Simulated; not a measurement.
Species: Ho4+. Configuration: [Xe] 4f9.

Method: scalar-relativistic Kohn-Sham, BLYP, spin-unpolarised, spherical densities, finite nucleus; Fermi nuclear charge, rms radius 5.2022 fm; computed with a radial shooting solver on a logarithmic mesh with Libxc functionals.

Energy parts (eV):
| part | energy |
|---|---|
| total | -343210.20 |
| kinetic | 371136.61 |
| electron-nucleus | -837640.29 |
| Hartree | 130618.07 |
| exchange-correlation | -7324.58 |

Orbitals (lengths in bohr, moments of r in powers of bohr; <r^-3> diverges for s and p1/2; r(90%) holds 90 % of the orbital's charge):
1s: occ. 2; eigenvalue (eV) -55547.57; r(90%) 0.0376; <r> 0.02074
2s: occ. 2; eigenvalue (eV) -9337.482; r(90%) 0.136; <r> 0.08810
2p: occ. 6; eigenvalue (eV) -8279.668; r(90%) 0.127; <r> 0.07806; <r^-3> 13550
3s: occ. 2; eigenvalue (eV) -2129.265; r(90%) 0.337; <r> 0.2299
3p: occ. 6; eigenvalue (eV) -1805.958; r(90%) 0.342; <r> 0.2289; <r^-3> 2900
3d: occ. 10; eigenvalue (eV) -1395.281; r(90%) 0.323; <r> 0.2079; <r^-3> 386.5
4s: occ. 2; eigenvalue (eV) -464.5521; r(90%) 0.743; <r> 0.5177
4p: occ. 6; eigenvalue (eV) -357.8180; r(90%) 0.797; <r> 0.5482; <r^-3> 657.7
4d: occ. 10; eigenvalue (eV) -213.5228; r(90%) 0.888; <r> 0.5918; <r^-3> 73.99
4f: occ. 9; eigenvalue (eV) -55.4361; r(90%) 1.25; <r> 0.7444; <r^-3> 11.10
5s: occ. 2; eigenvalue (eV) -97.0478; r(90%) 1.75; <r> 1.224
5p: occ. 6; eigenvalue (eV) -70.2388; r(90%) 2.04; <r> 1.405; <r^-3> 97.98

The highest occupied level is 4f at -55.436 eV. The density falls to 0.001 e/bohr^3 at r = 3.02 bohr. Summed over all electrons, <r^2> = 30.80 bohr^2, which gives a Langevin (diamagnetic) susceptibility term of -24.4 x 10^-6 cm^3/mol.

Cost: the calculation behind this took 0.11 s of wall time on one thread (processor not recorded).
